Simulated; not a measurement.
Md74+, 27 electrons, occupied as [Ar] 3d9. All-electron calculation, non-relativistic Kohn-Sham, TPSS, spin-polarised, spherical densities, point nucleus; open shells are filled with parallel spins first (spin-orbit coupling, left out, can overturn this in heavy ions); meta-GGA in the generalised Kohn-Sham scheme; relativity is left out, which matters for an element this heavy. Program: a radial shooting solver on a logarithmic mesh with Libxc functionals.

Normalised radial functions P(r) = r R(r), r in bohr:

```
   r/bohr * 2p down, o 3p up, + 3d up (the largest magnitude, 4.29, reaches the edge; | marks zero, & curves that meet)
0.0007715                             &
0.0009576                             &
 0.001188                             &
 0.001475                             &
 0.001845                             &
  0.00229                             &*
 0.002842                             &*
 0.003528                             +&
 0.004413                             +o*
 0.005477                             +o *
 0.006798                             + o *
 0.008505                             +  o  *
  0.01056                             +   o   *
   0.0131                             |+    o    *
  0.01626                             |+     o      *
  0.02034                             | +      o        *
  0.02525                             |  +       o          *
  0.03133                             |    +     o             *
  0.03889                             |      +  o                *
  0.04865                             |      o  +               *
  0.06038                             | o           +        *
  0.07494                       o     |                +*
    0.093                o            |           *      +
   0.1164           o                 |     *           +
   0.1444           o                 |  *            +
   0.1792              o              |*         +
   0.2242                    o        *     +
   0.2783                         o   *  +
   0.3454                            o*+
   0.4286                             &
```

2p down: eigenvalue -26066 eV, 0 radial nodes, <r> = 0.0524 bohr, 90 % of the charge inside 0.0843 bohr. 3p up: eigenvalue -10064.2 eV, 1 radial node at r = 0.0637 bohr, <r> = 0.141 bohr, 90 % of the charge inside 0.208 bohr. 3d up: eigenvalue -9562.3 eV, 0 radial nodes, <r> = 0.121 bohr, 90 % of the charge inside 0.185 bohr.

Run time: the calculation behind this took 0.09 s of wall time on one thread (processor not recorded).
